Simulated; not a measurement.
YC4⁺. Total charge 1; singlet. Geometry B3LYP-D4/def2-SVP.

Cartesian coordinates in Å:
```
Y 0.2983 1.3411 2.8458
C -0.2478 -1.1614 -2.4609
C -0.0176 -0.0599 -0.1286
C -0.1350 -0.6112 -1.2962
C 0.1021 0.4915 1.0399
```

In the def2 sets Y takes a core potential, while STO-3G treats all electrons; there is no spin–orbit coupling. LC-ωPBE has ω = 0.4 bohr⁻¹. The restricted singlet is unstable towards broken spin symmetry in Hartree–Fock (as tested in another run); at HF/STO-3G, BLYP-D4/def2-TZVP, PBE0-D4/def2-SVP, PBE0-D4/def2-TZVP and others this wasn't settled. No other spin state of charge 1 was run. Another isomer (singlet) lies 2.16 eV lower at PBE0-D4/def2-TZVP; other spin states weren't run for this one.

Q: Estimate the orbital energies around the gap (eV) with HF/STO-3G, BLYP-D4/def2-TZVP, PBE0-D4/def2-SVP, PBE0-D4/def2-TZVP, LC-ωPBE/def2-TZVP.

A: 
| orbital | HF/STO-3G | BLYP-D4/def2-TZVP | PBE0-D4/def2-SVP | PBE0-D4/def2-TZVP | LC-ωPBE/def2-TZVP |
| --- | --- | --- | --- | --- | --- |
| HOMO−13 | -161.71 | -273.10 | -281.76 | -281.47 | -277.73 |
| HOMO−12 | -63.74 | -54.39 | -58.28 | -58.25 | -61.65 |
| HOMO−11 | -42.45 | -33.93 | -36.49 | -36.50 | -40.00 |
| HOMO−10 | -42.45 | -33.93 | -36.49 | -36.50 | -40.00 |
| HOMO−9 | -42.32 | -33.49 | -36.22 | -36.23 | -39.84 |
| HOMO−8 | -30.93 | -23.34 | -25.88 | -26.08 | -29.19 |
| HOMO−7 | -28.04 | -21.23 | -23.56 | -23.71 | -26.59 |
| HOMO−6 | -23.86 | -18.73 | -20.76 | -20.82 | -23.54 |
| HOMO−5 | -15.79 | -13.10 | -14.62 | -14.65 | -17.34 |
| HOMO−4 | -14.80 | -12.26 | -13.67 | -13.63 | -16.46 |
| HOMO−3 | -14.80 | -12.26 | -13.67 | -13.63 | -16.46 |
| HOMO−2 | -13.00 | -9.78 | -10.87 | -11.01 | -13.80 |
| HOMO−1 | -9.99 | -9.78 | -10.67 | -10.64 | -12.63 |
| HOMO | -9.99 | -9.39 | -10.67 | -10.64 | -12.63 |
| LUMO | -3.51 | -8.80 | -7.98 | -7.98 | -6.16 |
| LUMO+1 | -1.90 | -8.11 | -7.21 | -7.18 | -5.22 |
| LUMO+2 | -1.90 | -8.11 | -7.21 | -7.18 | -5.22 |
| LUMO+3 | -1.70 | -7.64 | -7.06 | -7.06 | -4.93 |
| LUMO+4 | -1.70 | -7.64 | -7.06 | -7.06 | -4.93 |
| LUMO+5 | -1.14 | -6.66 | -5.89 | -6.01 | -4.37 |

Run times: 5 timed runs behind this (inputs of 5 atoms) needed 0.45 to 2.9 s of wall time each (median 2.2 s), on 4 threads of Intel Xeon Platinum 8259CL. Among them: PBE0-D4/def2-SVP single point, 1.4 s; BLYP-D4/def2-TZVP single point, 2.2 s; PBE0-D4/def2-TZVP single point, 2.7 s; LC-wPBE/def2-TZVP single point, 2.9 s. Launch command: `dft run in.yaml --threads 4 --pin off --events-out ev --progress --plain --max-ram 4787MiB`. Each time covers all that its run computed. The hosts were shared, and the program was a development build.
